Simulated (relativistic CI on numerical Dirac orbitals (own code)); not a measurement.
Computed by Dirac-Coulomb-Breit CI, KLI orbitals optimised for each configuration, QED by a radiative potential, unscaled Slater integrals (own radial code, finite nucleus).

The strongest absorption lines from the ground level of an ion, among the configurations computed and to levels below about 5200 eV (vacuum wavelength in nm, gf): 0.24803 (0.27), 0.24932 (1), 0.24973 (0.26), 0.54104 (1.4), 0.54617 (1.1), 0.54775 (1.7), 1.5670 (0.98), 1.5807 (0.5).

Q: Which ion is it?
A. Ac LXXIII
B. Ts CI
C. Lr LXXXVII
D. Lr LXXXIX

A: C. Lr LXXXVII has 17 electrons and the ground level 3s²3p⁵ ²P°3/2; the strongest line goes to 3s²3p⁴3d ²D5/2. The pattern of lines fixes the number of electrons, and along that sequence the line energies rise steadily with the charge (about as its square where n changes within one kind of shell, about linearly where n is kept but much faster in heavy ions where fine structure, which grows about as Z⁴, sets the gap, and irregularly where shells cross), which fixes Z. Configurations outside the model, such as inner-shell arrays, can give stronger lines. At this charge energies of transitions that change n are usually good to better than 1 %, and those within a shell (Δn = 0) to a few per cent.

LS names give the leading component of a level, which can be under half, so a name can repeat, a term be missing and a line seem to break the LS rules.

The calculation behind this took 2.4 s (wall time) on one thread of Intel Xeon Platinum 8375C (Ice Lake). The host was shared, so the time is rough.
